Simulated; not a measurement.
Values are calculated unless marked as measured or tabulated.
Ionisation of the radium ion Ra+, [Rn] 7s1, to Ra2+, [Rn], under several functionals. Dirac Kohn-Sham, spin-unpolarised, spherical densities, point nucleus; a radial shooting solver on a logarithmic mesh with Libxc functionals.

functional                                        E(Ra+) (hartree)  Exc (hartree)  IE (eV)  -e(HOMO) (eV)  <r> HOMO (bohr)  IE error (eV)
exchange-only LDA                                      -25027.9352      -419.2403    9.493          7.092            4.362         -0.654
PBE                                                    -25050.0739      -441.5701   10.130          7.697            4.307         -0.017
Wu-Cohen GGA                                           -25048.5595      -440.0465   10.005          7.645            4.276         -0.142
B86b exchange with PBE correlation                     -25051.7040      -443.2153   10.126          7.720            4.297         -0.021
LDA (Slater exchange, Perdew-Wang correlation)         -25037.1790      -428.5662   10.336          7.943            4.256         +0.189
RPBE                                                   -25050.7341      -442.2367   10.085          7.571            4.349         -0.062
OLYP                                                   -25058.3738      -450.1117    9.999          7.338            4.388         -0.148
LDA (Slater exchange, Perdew-Zunger correlation)       -25037.1908      -428.5783   10.340          7.948            4.255         +0.193
AM05                                                   -25037.7590      -429.1524   10.026          7.658            4.296         -0.121
XLYP                                                   -25052.5409      -444.0516   10.266          7.715            4.309         +0.119

NIST Atomic Spectra Database: 10.147 eV (measured). Closest: PBE. The Delta-SCF values span 0.85 eV, the total energies 30.44 hartree. The highest occupied level is 7s1/2. Spin polarisation and multiplet splitting are left out, so open shells lie too high by an amount that depends on their filling.

Beside tabulated values, note that spin-unpolarised runs miss the spin-polarisation part of the exchange energy of open shells.

Timing: 20 timed runs behind this took 0.2 to 0.22 s of wall time each (median 0.21 s), on one thread (processor not recorded).
